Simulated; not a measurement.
Values are calculated unless marked as measured or tabulated.
Q: These are the eigenvalues of the occupied orbitals of an atom or ion with whole-number occupations (hartree). Code: a radial shooting solver on a logarithmic mesh with Libxc functionals. Model: scalar-relativistic Kohn-Sham, r2SCAN, spin-unpolarised, spherical densities, finite nucleus; meta-GGA in the generalised Kohn-Sham scheme; Fermi nuclear charge, rms radius of each element as measured or else 0.836 A^(1/3) + 0.57 fm.

1s: -4153.784
2s: -775.1420
2p: -646.7192
3s: -195.8432
3p: -159.9554
3d: -128.1318
4s: -50.19241
4p: -38.41969
4d: -26.30007
4f: -13.40904
5s: -11.45031
5p: -7.84662
5d: -3.95616
6s: -2.18473
6p: -1.31682
5f: -0.53617
6d: -0.50072

Which element is it, and in what charge state? The configuration may be excited.

A: Z = 91, protactinium, charge +2: Pa2+ in [Rn] 5f2 6d1. The list shows which subshells hold electrons but not how many an open one holds; the 1s level, -4153.8 hartree, gives Z - s = 91.1 by -(Z - s)^2/2, which with screening and relativity narrows Z to a few neighbours, and the depths of the outer levels then fix element, charge and occupations together.

The calculation behind this needed 0.16 s on one thread (processor not recorded).
